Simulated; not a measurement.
Reaction (germylene loss): `O=[CH][SnH2][GeH3]` → `O=[CH][SnH3]` + `[GeH2]`

Isolated molecules relaxed with PBE0-D4/def2-TZVP; ΔE leaves out vibrations. CCSD(T)/CBS adds triple-zeta CCSD(T) − MP2 to the extrapolated MP2 energy (def2 sets, frozen cores). Functionals use def2-TZVPP. B3LYP here is the variant with VWN-RPA as its local correlation; programs differ in this. HSE06 is defined as in plane-wave codes. def2 core potentials past Kr. For Ge, Sn outer-core shells are correlated without core-valence functions, which leaves a few kJ/mol of doubt a bond. Scalar relativity is left out up to krypton. One conformer a species, not always the lowest.

`O=[CH][SnH2][GeH3]`:

Cartesian coordinates in Å:
```
O -1.276 1.968 -1.813
C -1.011 1.799 -0.658
Sn 0.765 0.649 -0.010
Ge 0.081 -1.813 0.473
H -1.678 2.215 0.134
H 1.381 1.377 1.413
H 1.925 0.744 -1.256
H -0.480 -2.462 -0.801
H 1.294 -2.626 0.954
H -1.001 -1.850 1.564
```

`O=[CH][SnH3]`:

```xyz
7

O     1.537    1.432   -0.705
C     0.585    0.744   -0.938
Sn   -0.384   -0.490    0.619
H     0.161    0.714   -1.970
H    -0.340   -2.128    0.138
H     0.457   -0.264    2.081
H    -2.016   -0.009    0.775
```

`[GeH2]`:

Z-matrix (Å, degrees):
```
Ge
H 1 1.595
H 1 1.594 2 90.6
```

```csv
level,ΔE (eV)
r2SCANh-D4,2.44
HSE06-D4,2.38
BHLYP-D4,2.23
ωB97X-V,2.29
B3LYP,2.01
CAM-B3LYP,2.12
MP2/def2-TZVPP,2.48
MP2/CBS(def2),2.52
```

Question: What does CCSD(T)/CBS give? (An estimate is asked.)

Answer: the program gave: +2.32 eV. The listed levels differ from it by 0.12, 0.06, -0.09, -0.03, -0.31, -0.20, 0.16, 0.20 eV.

Largest T1 diagnostic among the species: 0.016.

From PBE to PBE0 (25 % exact exchange), in def2-TZVPP and without D4, ΔE moves by +0.09 eV. In def2-TZVPP, CCSD(T) changes the Hartree–Fock value by +0.37 eV (the triples alone add +0.06 eV) and MP2 changes it by +0.56 eV. Leaving LDA and LC-ωPBE aside and taking each functional with its dispersion term where it has one, the values, not all of them listed here, spread over 0.45 eV, from BLYP-D4 to PBE-QIDH. LDA lies +0.41 eV from PBE without D4.

CCSD(T)/CBS has its own doubt, a few kJ/mol and more with outer-core shells, so smaller differences from it don't rank the levels.

Wall-clock times of runs on species here (3 to 10 atoms): BLYP-D4/def2-TZVPP single point (3 runs), 0.45 to 2.8 s each; BHLYP-D4/def2-TZVPP single point (3 runs), 0.55 to 4.5 s each; LC-wPBE/def2-TZVPP single point (2 runs), 2.4 to 3.4 s each; wB97X-V/def2-TZVPP single point (3 runs), 1.4 to 11 s each; CCSD(T)/def2-TZVPP single point (3 runs), 1.2 s to 5.5 min each; PBE0-D4/def2-TZVP vibrational analysis (3 runs), 3 s to 3.3 min each. They ran on 2 to 4 threads of Arm Neoverse V1 or Arm Neoverse V2 (where recorded). Some hosts were shared, so the times are rough. The program was a development build.
